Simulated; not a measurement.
Reactions of Cl2GaH2N (`[NH2][Ga]([Cl])[Cl]`).

Gas-phase electronic energies from the program, PBE0-D4/def2-TZVP geometries. CCSD(T)/CBS is the MP2 limit (def2-TZVPP, def2-QZVPP) plus CCSD(T) − MP2 in def2-TZVPP, frozen cores. This one scheme is used for every species. Functionals use def2-TZVPP. For Br, Ga outer-core shells are correlated without core-valence functions, which leaves a few kJ/mol of doubt a bond. Scalar relativity is left out up to krypton. Each species was taken in one conformer, which may not be the lowest.

```json
{"reaction": "`[NH2][Ga]([Cl])[Cl]` + CH₃OH → `C[O][Ga]([Cl])[Cl]` + NH₃", "r2SCAN-D4 (kJ/mol)": "-12"}
{"reaction": "`[NH2][Ga]([Cl])[Cl]` + `O=C/C=C\\O` → `[Cl][Ga-]1([Cl])[O]C=CC=[O+]1` + NH₃", "r2SCAN-D4 (kJ/mol)": "-121"}
{"reaction": "`[NH2][Ga]([Cl])[Cl]` + H₂O → `[OH][Ga]([Cl])[Cl]` + NH₃", "r2SCAN-D4 (kJ/mol)": "-15"}
{"reaction": "`[NH2][Ga]([Cl])[Cl]` + HBr → `[Cl][Ga]([Cl])[Br]` + NH₃", "r2SCAN-D4 (kJ/mol)": "-79"}
```

Problem. Give the CCSD(T)/CBS values in the same order. (Best estimate.)

Solution. The program gave: -7, -118, -6, -74 kJ/mol.

Largest T1 diagnostic: 0.018, for `O=C/C=C\O`.

Wall-clock times of runs on species here: PBE0-D4/def2-TZVP vibrational analysis (10 runs), 0.8 s to 3.5 min each. They ran on 2 to 4 threads of various AMD EPYC, Arm Neoverse and Intel Xeon processors (where recorded), plus one NVIDIA H100 GPU for one of the runs. Some shared hosts and GPUs; development build.
